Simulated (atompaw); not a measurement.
Scattering properties, PAW (atompaw) potential for W

* Element: W
* Generator: atompaw 4.2.0.5
* Type: PAW
* Functional: PBEsol
* Relativity: scalar-relativistic
* Frozen core: [Xe] 4f14
* Valence charge: 6
* Reference configuration: 5d4.5 6s1.5 6p0
* Partial waves: 6s (bound): rc 3.00 bohr; 6s channel at 0.05 Ry: rc 3.00 bohr; 6p (bound, empty): rc 3.00 bohr; 6p channel at 1.75 Ry: rc 3.00 bohr; 5d (bound): rc 2.60 bohr; 5d channel at 2.45 Ry: rc 3.00 bohr
* Local potential: bessel scheme, radius 2.95 bohr
* Core correction: smooth core density matched at 1.75 bohr
* Augmentation charge: besselshape compensation charge, radius 2.40 bohr; PAW radius 3.00 bohr; waves and projectors: custom rrkj gramschmidtortho

The phase is arctan(r·u′/u) with u = r·R(r), unwrapped; energies in Ry, scanned from -2 to 5 Ry. A pole is an energy at which the radial function vanishes at the test radius. The pseudo phase is shifted by a multiple of π to meet the all-electron one at the reference energy, and phase errors are pseudo minus all-electron; the curves can meet again beyond the range given. Levels narrower than the energy grid can be missing from the lists of poles.

```tsv
channel	radius (bohr)	reference energy (Ry)	poles, all-electron	poles, pseudo	unbroken range about the reference energy with phases within 0.05 rad	phase error 1 Ry above the reference energy (rad)
s	3.01	-0.40	1.07	1.06, 4.06	below 2.7	-0.000
p	3.01	-0.09	2.36	2.35	below 3.6	-0.001
d	3.01	-0.29	0.06, 4.67	0.07, 4.94	the whole range	+0.007
```

Phases in the d channel:

```csv
E (Ry),all-electron,pseudo
-2.00,1.325,1.328
-1.76,1.304,1.308
-1.52,1.278,1.282
-1.28,1.240,1.245
-1.04,1.179,1.184
-0.80,1.057,1.064
-0.56,0.679,0.688
-0.32,-0.816,-0.816
-0.08,-1.453,-1.451
0.16,-1.626,-1.622
0.40,-1.717,-1.712
0.64,-1.788,-1.782
0.88,-1.860,-1.852
1.12,-1.947,-1.938
1.36,-2.074,-2.062
1.60,-2.287,-2.272
1.84,-2.699,-2.682
2.08,-3.376,-3.367
2.32,-3.936,-3.935
2.56,-4.228,-4.228
2.80,-4.384,-4.383
3.04,-4.479,-4.475
3.28,-4.542,-4.537
3.52,-4.588,-4.581
3.76,-4.623,-4.615
4.00,-4.652,-4.641
4.24,-4.676,-4.664
4.48,-4.697,-4.682
4.72,-4.716,-4.699
4.96,-4.734,-4.714
```

Run time: the atompaw run behind this took 42 s on one thread (processor not recorded).
